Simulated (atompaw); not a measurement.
Cutoff test, Mo (Z = 42), PAW (atompaw)

- Element: molybdenum (Mo)
- Generator: atompaw 4.2.0.5
- Type: PAW
- Functional: PBEsol
- Relativity: scalar-relativistic
- Frozen core: [Ar] 3d10
- Valence charge: 14
- Reference configuration: 4s2 4p6 4d5 5s0 5p0 (charge +1)
- Partial waves: 4s (bound): rc 1.70 bohr; 5s (bound, empty): rc 2.35 bohr; 4p (bound): rc 1.50 bohr; 5p (bound, empty): rc 2.10 bohr; 4d (bound): rc 2.35 bohr; 4d channel at 1.1 Ry: rc 2.35 bohr
- Local potential: troulliermartins scheme with l = 3 at 0 Ry, radius 2.15 bohr
- Core correction: smooth core density matched at 1.75 bohr
- Augmentation charge: besselshape compensation charge, radius 2.00 bohr; PAW radius 2.35 bohr; waves and projectors: custom polynom vanderbiltortho

The pseudo-atom Hamiltonian at the reference potential is diagonalised in spherical Bessel functions j_l(qr) that vanish at 20 bohr, with q² up to the cutoff. All-electron valence levels (Ry): 4s -5.2224, 5s -0.7202, 4p -3.3256, 5p -0.4272, 4d -0.7655.

Problem. How do the lowest levels (Ry) of each channel move with the cutoff, and are there ghosts?

Solution.

```tsv
cutoff (Ry)	s #1	s #2	p #1	p #2	d #1	f #1	f #2	Σ f·Δε (mRy)
8	-4.9959	-0.7181	-0.9880	-0.2931	-0.5805	-0.0558	0.0399	15403.5
10	-5.1478	-0.7199	-1.8857	-0.3971	-0.6949	-0.0558	0.0398	9141.5
15	-5.2177	-0.7200	-3.1604	-0.4268	-0.7620	-0.0559	0.0397	1017.9
18	-5.2218	-0.7202	-3.2665	-0.4270	-0.7645	-0.0559	0.0396	360.7
21	-5.2219	-0.7202	-3.3063	-0.4270	-0.7645	-0.0559	0.0396	121.3
30	-5.2222	-0.7202	-3.3249	-0.4272	-0.7653	-0.0559	0.0395	5.1
35	-5.2224	-0.7202	-3.3250	-0.4272	-0.7654	-0.0559	0.0395	3.9
40	-5.2224	-0.7202	-3.3251	-0.4272	-0.7654	-0.0559	0.0395	3.2
45	-5.2224	-0.7202	-3.3253	-0.4272	-0.7654	-0.0559	0.0395	1.7
55	-5.2224	-0.7202	-3.3255	-0.4272	-0.7655	-0.0559	0.0395	0.4
60	-5.2224	-0.7202	-3.3255	-0.4272	-0.7655	-0.0559	0.0395	0.3
400	-5.2224	-0.7202	-3.3256	-0.4272	-0.7655	-0.0559	0.0395	0.0
```

Result: no extra level below or beside the all-electron valence levels (s, p, d, f tested); 10 mRy is reached at 30 Ry and 1 mRy at 50 Ry.

Timing: the atompaw run behind this took 3 s (wall time) on one thread (processor not recorded).
